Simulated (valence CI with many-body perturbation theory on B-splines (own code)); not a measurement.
# Mt LX: calculated level list

Level of theory: configuration interaction combined with many-body perturbation theory (CI+MBPT): four valence electrons over a frozen Dirac-Fock core [Kr] 4d10, radial functions for each j: 8 s, 8 p, 9 d, 9 f, 6 g, 3 h, 2 i, with the one-electron correlation potential Σ1 (screened to all orders), the two-electron term Σ2, the three-electron term Σ3, Breit, model QED; selected single and double excitations, second order for the rest, scaled by the run's own slope (own B-spline code, finite nucleus).

No measured spectrum was set against this ion. As an estimate, large intervals hold to a few tenths of a per cent, small ones and those within an open d or f shell to about a per cent. Only levels of the ground parity were solved; by the run's estimate the other parity begins above the list, which can be wrong where configurations are misplaced. The start configuration was taken from a lighter ion of the sequence.

Levels 1 to 45 of 64, with energies above the lowest level, (4f5/2^4) J=4. "Leading %" is the weight of the configuration and term that name the level; weights of strongly mixed levels are sums over their largest components and can fall short. In the jj column 3d3/2^4 stands for four electrons in 3d with j = 3/2. Lifetimes count E1, E2, E3, M1 and M2 decay at the calculated energies, and are blank where another channel may lead or the interval is too uncertain; long ones can be off by a factor of two.

```csv
No.,Configuration,Term,J,E (cm⁻¹),Leading %,g,Lifetime,Leading jj
1,4f4,3H,4,0,41,0.793,,4f5/2^4 (97 %)
2,4f4,3F,2,56679,39,0.849,24.0 s,4f5/2^4 (99 %)
3,4f4,3P,0,183780,60,,98.0 ms,4f5/2^4 (98 %)
4,4f4,5I,5,267410,64,0.947,1.56 μs,4f5/2^3 4f7/2 (98 %)
5,4f4,5I,4,299050,37,0.940,2.02 μs,4f5/2^3 4f7/2 (97 %)
6,4f4,5F,1,314220,57,0.279,3.19 μs,4f5/2^3 4f7/2 (99 %)
7,4f4,3K,6,320090,44,0.959,410 μs,4f5/2^3 4f7/2 (96 %)
8,4f4,3L,7,326760,38,0.974,275 ms,4f5/2^3 4f7/2 (98 %)
9,4f4,3G,3,329620,47,0.935,4.93 μs,4f5/2^3 4f7/2 (99 %)
10,4f4,3M,8,331230,35,0.985,1.61 s,4f5/2^3 4f7/2 (99 %)
11,4f4,5G,2,333810,38,0.785,3.57 μs,4f5/2^3 4f7/2 (99 %)
12,4f4,5G,3,341820,35,1.070,1.54 μs,4f5/2^3 4f7/2 (99 %)
13,4f4,3P,2,356710,30,1.268,10.0 μs,4f5/2^3 4f7/2 (98 %)
14,4f4,3I,5,378140,24,1.035,22.6 μs,4f5/2^3 4f7/2 (98 %)
15,4f4,3F,4,412680,30,1.096,34.0 μs,4f5/2^3 4f7/2 (98 %)
16,4f4,5D,1,440380,56,1.490,2.27 μs,4f5/2^3 4f7/2 (99 %)
17,4f4,3G,4,469360,23,1.059,24.8 μs,4f5/2^3 4f7/2 (92 %)
18,4f4,3H,6,469560,29,1.033,240 μs,4f5/2^3 4f7/2 (97 %)
19,4f4,3H,5,502630,26,1.075,28.6 μs,4f5/2^3 4f7/2 (90 %)
20,4f4,3F,3,503040,28,1.116,59.6 μs,4f5/2^3 4f7/2 (93 %)
21,4f4,5D,2,504620,30,1.218,19.7 μs,4f5/2^3 4f7/2 (91 %)
22,4f4,5I,6,565020,64,1.020,865 ns,4f5/2^2 4f7/2^2 (97 %)
23,4f4,5I,7,595340,45,1.042,1.64 μs,4f5/2^2 4f7/2^2 (96 %)
24,4f4,3M,8,607310,39,1.051,1.81 μs,4f5/2^2 4f7/2^2 (97 %)
25,4f4,3H,4,614900,25,0.993,874 ns,4f5/2^2 4f7/2^2 (98 %)
26,4f4,5I,5,616430,21,1.077,1.14 μs,4f5/2^2 4f7/2^2 (96 %)
27,4f4,5F,2,624410,60,0.978,1.07 μs,4f5/2^2 4f7/2^2 (99 %)
28,4f4,3G,3,628610,43,0.961,1.15 μs,4f5/2^2 4f7/2^2 (99 %)
29,4f4,3P,1,639980,62,1.001,1.62 μs,4f5/2^2 4f7/2^2 (99 %)
30,4f4,5S,2,642620,43,1.322,1.29 μs,4f5/2^2 4f7/2^2 (97 %)
31,4f4,3M,9,643270,74,1.027,2.54 μs,4f5/2^2 4f7/2^2 (100 %)
32,4f4,3L,8,649500,58,1.007,5.24 μs,4f5/2^2 4f7/2^2 (99 %)
33,4f4,3F,4,653960,41,1.200,1.76 μs,4f5/2^2 4f7/2^2 (98 %)
34,4f4,3P,0,662880,89,,4.39 μs,4f5/2^2 4f7/2^2 (99 %)
35,4f4,3I,6,664470,43,1.023,2.88 μs,4f5/2^2 4f7/2^2 (98 %)
36,4f4,3H,5,665070,36,1.026,,4f5/2^2 4f7/2^2 (96 %)
37,4f4,3F,2,666580,38,0.720,1.18 μs,4f5/2^2 4f7/2^2 (99 %)
38,4f4,5G,4,669340,38,1.086,1.16 μs,4f5/2^2 4f7/2^2 (93 %)
39,4f4,3D,3,675870,36,1.152,,4f5/2^2 4f7/2^2 (96 %)
40,4f4,3I,7,676410,35,1.029,,4f5/2^2 4f7/2^2 (98 %)
41,4f4,1I,6,684740,33,1.057,3.64 μs,4f5/2^2 4f7/2^2 (96 %)
42,4f4,1N,10,696890,59,1.031,870 μs,4f5/2^2 4f7/2^2 (98 %)
43,4f4,3H,4,710120,40,1.089,1.95 μs,4f5/2^2 4f7/2^2 (99 %)
44,4f4,3H,5,715280,29,1.053,,4f5/2^2 4f7/2^2 (93 %)
45,4f4,3K,6,719810,41,1.062,2.24 μs,4f5/2^2 4f7/2^2 (97 %)
```

Where two levels of one J and parity lie close, their mixing, g and order are uncertain.

The ionisation energy to 4f3 4I°_9/2 of the next ion comes out as 3694.4 eV. All 64 levels together are meant to be complete up to 906860 cm⁻¹.

Run time: the run behind this took 3.4 min of wall time on one thread of Intel Xeon at 2.3 GHz. The host was shared, so the time is rough.
